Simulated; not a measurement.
Species: BeCl, charge 0, multiplicity 2. 
Geometry from a B3LYP-D3(BJ)/def2-TZVP optimisation:
SMILES: [Cl][Be]
```xyz
2

Be     0.0000     0.0000    -1.4703
Cl     0.0000     0.0000     0.3460
```
Charge 0, spin multiplicity 2.

Quantity: vertical electron affinity (to the singlet state of charge -1; a negative value means that the extra electron is unbound and the number depends on the basis; each state is the SCF solution reached for its spin; for the singlet the Hartree-Fock reference is unstable and T1 is 0.015), in eV. Valence correlation only, unless marked. UHF or UKS for open shells. No spin-orbit coupling. No relativistic terms. Anions need diffuse functions: def2-D sets add few. 

```json
[
 {"level": "SVWN5/def2-TZVPD", "program": "unnamed code", "vertical electron affinity (eV)": "1.13"},
 {"level": "wB97X-V/def2-TZVPD", "program": "unnamed code", "vertical electron affinity (eV)": "…"},
 {"level": "wB97X/def2-TZVPD", "program": "unnamed code", "vertical electron affinity (eV)": "1.07"},
 {"level": "CCSD/def2-SVPD", "program": "unnamed code", "vertical electron affinity (eV)": "0.85"}
]
```

What belongs in the gaps?


- wB97X-V/def2-TZVPD, vertical electron affinity (eV): 0.99
